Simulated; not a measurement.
Values are calculated unless marked as measured or tabulated.
All-electron atom: Er4+ in [Xe] 4f10.

Code: a radial shooting solver on a logarithmic mesh with Libxc functionals. Model: scalar-relativistic Kohn-Sham, XLYP, spin-polarised, spherical densities, finite nucleus; open shells are filled with parallel spins first (spin-orbit coupling, left out, can overturn this in heavy ions); Fermi nuclear charge, rms radius 5.2516 fm.

Energy parts (eV):
| part | energy |
|---|---|
| total | -356021.37 |
| kinetic | 385943.72 |
| electron-nucleus | -870192.84 |
| Hartree | 135779.30 |
| exchange-correlation | -7551.56 |

Orbitals (lengths in bohr, moments of r in powers of bohr; r(max) is where P^2 peaks; r(90%) holds 90 % of the orbital's charge):
\begin{tabular}{lrrrrr}
orbital & occ. & eigenvalue (eV) & r(90%) & <1/r> & r(max) \\ \hline
1s up & 1 & -57426.45 & 0.0369 & 77.55 & 0.01286 \\
1s down & 1 & -57426.45 & 0.0369 & 77.55 & 0.01286 \\
2s up & 1 & -9693.853 & 0.134 & 18.05 & 0.07324 \\
2s down & 1 & -9693.806 & 0.134 & 18.05 & 0.07324 \\
2p up & 3 & -8581.382 & 0.125 & 16.67 & 0.05955 \\
2p down & 3 & -8581.347 & 0.125 & 16.67 & 0.05955 \\
3s up & 1 & -2216.814 & 0.330 & 6.655 & 0.2072 \\
3s down & 1 & -2214.951 & 0.330 & 6.659 & 0.2072 \\
3p up & 3 & -1878.343 & 0.336 & 6.217 & 0.2039 \\
3p down & 3 & -1876.484 & 0.336 & 6.221 & 0.2038 \\
3d up & 5 & -1454.014 & 0.317 & 5.893 & 0.1664 \\
3d down & 5 & -1452.591 & 0.317 & 5.897 & 0.1663 \\
4s up & 1 & -483.2730 & 0.728 & 2.818 & 0.4735 \\
4s down & 1 & -479.3309 & 0.728 & 2.817 & 0.4734 \\
4p up & 3 & -371.5985 & 0.781 & 2.581 & 0.4947 \\
4p down & 3 & -367.7368 & 0.781 & 2.579 & 0.4947 \\
4d up & 5 & -221.8920 & 0.869 & 2.287 & 0.5104 \\
4d down & 5 & -218.1304 & 0.871 & 2.283 & 0.5104 \\
4f up & 7 & -57.5122 & 1.21 & 1.770 & 0.5000 \\
4f down & 3 & -54.1001 & 1.24 & 1.750 & 0.5016 \\
5s up & 1 & -99.8969 & 1.72 & 1.110 & 1.087 \\
5s down & 1 & -98.2254 & 1.73 & 1.099 & 1.093 \\
5p up & 3 & -71.8873 & 2.00 & 0.9490 & 1.223 \\
5p down & 3 & -70.6651 & 2.02 & 0.9378 & 1.233 \\
\end{tabular}

The highest occupied level is 4f down at -54.100 eV. Summed over all electrons, <r^2> = 30.39 bohr^2, which gives a Langevin (diamagnetic) susceptibility term of -24.1 x 10^-6 cm^3/mol.

The run behind this took 0.35 s (wall time) on one thread (processor not recorded).
